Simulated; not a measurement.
The titanium ion Ti+, configuration [Ar] 3d2 4s1 (the NIST ground configuration). Method: non-relativistic Kohn-Sham, PBE, spin-polarised, spherical densities, point nucleus; open shells are filled with parallel spins first; computed with a radial shooting solver on a logarithmic mesh with Libxc functionals.

Normalised radial functions P(r) = r R(r), r in bohr:

r         3s down  3p down    4p up
0.003      0.0614   0.0010   0.0003
0.003437   0.0697   0.0013   0.0004
0.003937   0.0789   0.0017   0.0005
0.004547   0.0899   0.0023   0.0006
0.00521    0.1015   0.0030   0.0008
0.005969   0.1143   0.0039   0.0011
0.006838   0.1283   0.0051   0.0014
0.007834   0.1437   0.0066   0.0018
0.008976   0.1604   0.0085   0.0024
0.01028    0.1782   0.0110   0.0031
0.01178    0.1971   0.0142   0.0039
0.0135     0.2169   0.0183   0.0051
0.01559    0.2382   0.0239   0.0066
0.01786    0.2583   0.0305   0.0085
0.02046    0.2775   0.0390   0.0108
0.02344    0.2948   0.0495   0.0138
0.02686    0.3092   0.0626   0.0174
0.03077    0.3190   0.0788   0.0219
0.03525    0.3226   0.0985   0.0274
0.04039    0.3180   0.1224   0.0340
0.04627    0.3030   0.1507   0.0419
0.05344    0.2735   0.1861   0.0517
0.06122    0.2305   0.2247   0.0624
0.07014    0.1713   0.2680   0.0744
0.08036    0.0953   0.3152   0.0874
0.09207    0.0033   0.3649   0.1011
0.1055    -0.1023   0.4144   0.1147
0.1208    -0.2164   0.4605   0.1273
0.1385    -0.3318   0.4984   0.1374
0.1586    -0.4380   0.5224   0.1436
0.1832    -0.5268   0.5253   0.1436
0.2099    -0.5737   0.4996   0.1355
0.2405    -0.5711   0.4401   0.1177
0.2755    -0.5086   0.3424   0.0891
0.3156    -0.3809   0.2053   0.0494
0.3616    -0.1908   0.0320  -0.0003
0.4143     0.0496  -0.1690  -0.0571
0.4746     0.3190  -0.3842  -0.1164
0.5438     0.5886  -0.5958  -0.1724
0.628      0.8393  -0.7941  -0.2201
0.7195     1.0120  -0.9361  -0.2463
0.8243     1.0999  -1.0174  -0.2475
0.9444     1.0952  -1.0300  -0.2198
1.082      1.0066  -0.9760  -0.1622
1.24       0.8562  -0.8675  -0.0776
1.42       0.6741  -0.7232   0.0280
1.627      0.4901  -0.5649   0.1460
1.864      0.3279  -0.4125   0.2666
2.153      0.1946  -0.2736   0.3852
2.466      0.1076  -0.1713   0.4775
2.826      0.0532  -0.0980   0.5402
3.237      0.0232  -0.0505   0.5645
3.709      0.0087  -0.0231   0.5477
4.249      0.0028  -0.0093   0.4948
4.868      0.0007  -0.0032   0.4166
5.578      0.0002  -0.0009   0.3249
6.39       0.0000  -0.0002   0.2318
7.38       0.0000  0.0000   0.1447
8.455      0.0000  0.0000   0.0823
9.687      0.0000  0.0000   0.0413
11.1       0.0000  0.0000   0.0180
12.71      0.0000  0.0000   0.0068

3s down: eigenvalue -67.850 eV, 2 radial nodes at r = 0.0925, 0.404 bohr, <r> = 1.01 bohr, 90 % of the charge inside 1.52 bohr. 3p down: eigenvalue -44.828 eV, 1 radial node at r = 0.370 bohr, <r> = 1.09 bohr, 90 % of the charge inside 1.68 bohr. 4p up (empty): eigenvalue -7.037 eV, 2 radial nodes at r = 0.361, 1.37 bohr, <r> = 3.85 bohr, 90 % of the charge inside 5.75 bohr.

Cost: the run behind this took 0.2 s on one thread (processor not recorded).
